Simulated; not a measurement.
Abridged output of a molecular run:

```
Functional definition: HF
1063 factors; integrals over basis functions are off by at most 1.1e-3 eV
mean field evaluation 1: about -73569.6671 eV, gradient 3.0e1 eV
mean field evaluation 2: about -73569.9569 eV, gradient 3.0e1 eV
mean field evaluation 4: about -73572.1637 eV, gradient 4.3e0 eV
mean field evaluation 8: about -73572.2186 eV, gradient 4.1e-1 eV
mean field -73572.21975085 eV, -2703.7292068021 hartree, gradient 2.2e-6 eV, S^2 0.000000; 0 other end points of the search recorded, 0 dependent functions left out
12 core orbitals not correlated: weight in the atoms' cores, before any rotation towards them, 1.000 or more for the frozen orbitals, at most 0.000 for the correlated occupied ones
reference -73572.21975085 eV, -2703.7292068021 hartree; 16, 16 occupied and 141, 141 virtual orbitals, 1063 factors
second order -21.32758233 eV of doubles, -0.00000000 eV of singles
cycle   1  -20.99964954 eV  change    3.3e-1 eV  update   1.0e-1
cycle   2  -21.53851218 eV  change   -5.4e-1 eV  update   3.0e-2
cycle   3  -21.64462423 eV  change   -1.1e-1 eV  update   1.4e-2
cycle   4  -21.63712157 eV  change    7.5e-3 eV  update   4.0e-3
cycle   5  -21.63920099 eV  change   -2.1e-3 eV  update   1.6e-3
cycle   6  -21.63982429 eV  change   -6.2e-4 eV  update   4.1e-4
cycle   7  -21.63964247 eV  change    1.8e-4 eV  update   1.5e-4
cycle   8  -21.63963046 eV  change    1.2e-5 eV  update   6.5e-5
cycle   9  -21.63964618 eV  change   -1.6e-5 eV  update   2.9e-5
perturbative correction -0.97462842 eV, -0.0358169338 hartree
Total energy: -73594.83402545 eV, -2704.5602660651 hartree
```

Its atoms:

```xyz
6

N     0.885    0.515   -0.679
C    -0.094    0.035    0.104
C    -0.977   -0.340    0.830
Br   -2.287   -0.893    1.910
H     0.670    0.548   -1.664
H     1.803    0.134   -0.501
```

Which basis set was used?
A. cc-pV(D+d)Z
B. def2-SVP
C. cc-pV(Q+d)Z
D. def2-TZVPP

D. It gives 169 functions.

Write the keys of the input that set method, charge and spin (a neutral closed shell needs none for the last two).


```yaml
correlation: {method: ccsd_t}
```

Wall-clock times of runs on this molecule (6 atoms): CCSD(T)/def2-SVP single point, 2.4 s; CCSD(T)/def2-TZVPP single point, 38 s. They ran on 4 threads (processor not recorded). The program was a development build.
